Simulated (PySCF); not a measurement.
# Ra⁷³⁺ (radium, charge +73) across methods

[Ne] 3s2 3p3, high-spin 4S determinant. Computed with PySCF 2.14 in an even-tempered Gaussian basis (16 s from 25 bohr⁻², ratio 2.5; 10 p from 32 bohr⁻², ratio 2.5; 4 d from 120 bohr⁻², ratio 2.7; 4 f from 180 bohr⁻², ratio 2.7), with no relativity, point nucleus. The B2PLYP total includes its PT2 part (frozen core); its orbital energies are those of the SCF part.

```csv
method,E (hartree),mean ε 3s α (eV),mean ε 3s β (eV),mean ε 3p α (eV),Σ⟨r²⟩ (bohr²),⟨S²⟩
PBE,-16445.92,-9093.6,-9052.1,-8923.4,0.1885,3.750
LDA,-16436.01,-9088.2,-9050.2,-8920.5,0.1886,3.750
UHF,-16446.03879,-9196.8,-9102.3,-8994.7,0.1886,3.750
r2SCAN,-16446.53,-9107.3,-9052.3,-8929.7,0.1886,3.750
B2PLYP,-16446.85,-9148.6,-9079.5,-8961.8,0.1885,3.750
PBE0,-16446.12,-9119.8,-9065.3,-8941.6,0.1885,3.750
B3LYP,-16446.30,-9114.3,-9063.2,-8938.3,0.1885,3.750
```

A non-relativistic calculation at this Z misses sizeable relativistic shifts. Spin-orbit coupling, which splits the p, d and f shells strongly at this Z, is absent. Spin-orbit coupling is strong in this species (close to jj coupling), so the high-spin LS determinant is a model state, not a physical level.
